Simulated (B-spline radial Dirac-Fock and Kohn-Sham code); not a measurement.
**Fr⁵⁺: non-radiative channels of the M1 vacancy**

System: Fr⁵⁺ in the configuration [Xe] 4f14 5d10 6s2 6p2.

Level of theory: a relativistic independent-particle model: LDA orbitals of the hole state, radiative multipoles to third order, Auger rates from the Coulomb interaction with a continuum orbital, Dirac-Fock energies; a radial B-spline solver. Kinetic energies are configuration averages from the vacuum level; the two-hole energies are estimated from single-hole states.

```csv
transition,kinetic energy (eV),width (meV),share (%)
M1-M3N3,41.72,1030,5.5
M1-M2O2,62.22,281,1.5
M1-M2O3,99.29,355,1.9
M1-M4N1,252.7,515,2.8
M1-M3N5,310.4,555,3.0
M1-M5N1,388.1,711,3.8
M1-M3N6,623.2,3980,21.3
M1-M3N7,631.7,4880,26.1
M1-M5N5,977.2,355,1.9
M1-M5N7,1299.0,347,1.9
```

Coster-Kronig rates are the weakest part of this model and often come out 1.5 to 2.5 times too large. The listed channels hold 70 % of the non-radiative rate. Summed by principal shells, of 18.7 eV in all: MMN 77.2 %, MMO 13.8 %, MNN 6.2 %, MNO 1.4 %, MMP 1.1 %.

Values without a named source are computed, but for edge energies of neutral atoms, which are taken from tables.
